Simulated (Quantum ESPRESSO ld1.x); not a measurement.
Input (ld1.x (Quantum ESPRESSO 7.5)):

```
 &input
    atom='Cf',
    iswitch=1,
    rel=1,
    dft='REVPBE',
    config='[Ar] 3d1',
    verbosity='high',
    prefix='ld1',
    max_out_wfc=37,
    file_charge='ld1.rho',
 /
```

Command: `OMP_NUM_THREADS=1 ld1.x < ld1.in > ld1.out`

It prints:

```
     Program LD1 v.7.5 starts

     --------------------------- All-electron run ----------------------------

     scalar relativistic calculation

     atomic number is 98.00
     dft =REVPBE   lsd =0 sic =0 latt =0  beta=0.20 tr2=1.0E-14
     Exchange-correlation= REVPBE
                           (   1   4   4   4   0   0   0)
     mesh =2149 r(mesh) =  99.38811 a.u. xmin = -8.00 dx = 0.00800
     1 Ry =  13.60569312 eV, c = 137.03599908

     n l     nl                  e(Ry)          e(Ha)          e(eV)
     1 0     1S 1( 2.00)  -10501.608724771   -5250.804362386-142881.6656070
     2 0     2S 1( 2.00)   -2418.258424633   -1209.129212316 -32902.0820177
     2 1     2P 1( 6.00)   -2054.130357022   -1027.065178511 -27947.8672723
     3 0     3S 1( 2.00)    -941.148944386    -470.574472193 -12804.9837203
     3 1     3P 1( 6.00)    -837.780064794    -418.890032397 -11398.5784662
     3 2     3D 1( 1.00)    -770.887411339    -385.443705670 -10488.4575511

     final scf error:  2.0E-16 reached in  35 iterations

     Etot =  -50258.901278 Ry,  -25129.450639 Ha, -683807.187488 eV

     Ekin =   63963.876272 Ry,   31981.938136 Ha,  870272.871509 eV
     Encl = -118256.708639 Ry,  -59128.354320 Ha,-1608964.487480 eV
     Eh   =    4570.980162 Ry,    2285.490081 Ha,   62191.353355 eV
     Exc  =    -537.049072 Ry,    -268.524536 Ha,   -7306.924872 eV

     normalization and overlap integrals

     s(1S/1S) =  1.000000  <r> =   0.0124  <r2> =    0.0002  r(max) =   0.0072
     s(1S/2S) = -0.064169
     s(1S/3S) = -0.029238
     s(2S/2S) =  1.000000  <r> =   0.0516  <r2> =    0.0032  r(max) =   0.0434
     s(2S/3S) = -0.019618
     s(2P/2P) =  1.000000  <r> =   0.0489  <r2> =    0.0029  r(max) =   0.0379
     s(2P/3P) = -0.014580
     s(3S/3S) =  1.000000  <r> =   0.1277  <r2> =    0.0187  r(max) =   0.1199
     s(3P/3P) =  1.000000  <r> =   0.1311  <r2> =    0.0199  r(max) =   0.1238
     s(3D/3D) =  1.000000  <r> =   0.1176  <r2> =    0.0160  r(max) =   0.0998

     ------------------------ End of All-electron run ------------------------
```

Run on one thread of a shared host, so times are rough (Intel(R) Xeon(R) Processor @ 2.60GHz): 0.52 s of CPU time, 1.3 s wall, 35 iterations on 2149 mesh points.
